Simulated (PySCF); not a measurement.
Isomers of C8H8F (doublet state). Theory: PySCF 2.14.0, PBE0-D3(BJ)/def2-SVP geometry optimisation, gas phase. Energies are electronic, without zero-point or thermal terms, for one conformer each. No frequencies were run at this level. Point groups hold within 0.08 Å. The open-shell SCF solutions weren't tested for stability.

Question: Order them by energy at this level, lowest first, and give relative energies in kcal/mol.
A. `[CH3:1][CH2:2][c:3]1[cH:4][c:5][c:6]([F:7])[cH:8][cH:9]1` (doublet state) with C1–C2–C3–C4 -90°
B. `[CH3:1][CH2:2][c:3]1[c:4][cH:5][c:6]([F:7])[cH:8][cH:9]1` (doublet state) with C1–C2–C3–C4 86°

Answer: B (0.0), A (2.4).

Neighbours under 5.0 kcal/mol apart (CCc1[c]cc(F)cc1 and CCc1c[c]c(F)cc1) can change places with a better method, another conformer or zero-point energy. Both arise from one parent by loss of a hydrogen atom (CCc1[c]cc(F)cc1: H removed from aryl C; CCc1c[c]c(F)cc1: H removed from aryl C), so the differences are those of the electronic X–H dissociation energies at this level.

```json
{"SMILES": "CCc1[c]cc(F)cc1", "E (Eh)": "-408.68149", "E rel (kcal/mol)": "0.0", "dipole (D)": "1.54", "point group": "–", "A, B, C (MHz)": "4704, 922.8, 826.4", "⟨S²⟩": "0.761"}
{"SMILES": "CCc1c[c]c(F)cc1", "E (Eh)": "-408.67762", "E rel (kcal/mol)": "2.4", "dipole (D)": "2.41", "point group": "–", "A, B, C (MHz)": "4683, 928.1, 831.6", "⟨S²⟩": "0.761"}
```

Q: As an exercise, what shares would exp(−E/RT) give at 1000 K from these electronic energies alone (no entropy, no degeneracies)?

A: RT = 1.987 kcal/mol: CCc1[c]cc(F)cc1 77.2 %, CCc1c[c]c(F)cc1 22.8 %.

Of two timed runs behind this (PBE0-D3(BJ)/def2-SVP geometry optimisation; inputs of 17 atoms), the shorter took 1.9 min of wall time and the longer 2.2 min, on one thread (processor not recorded).
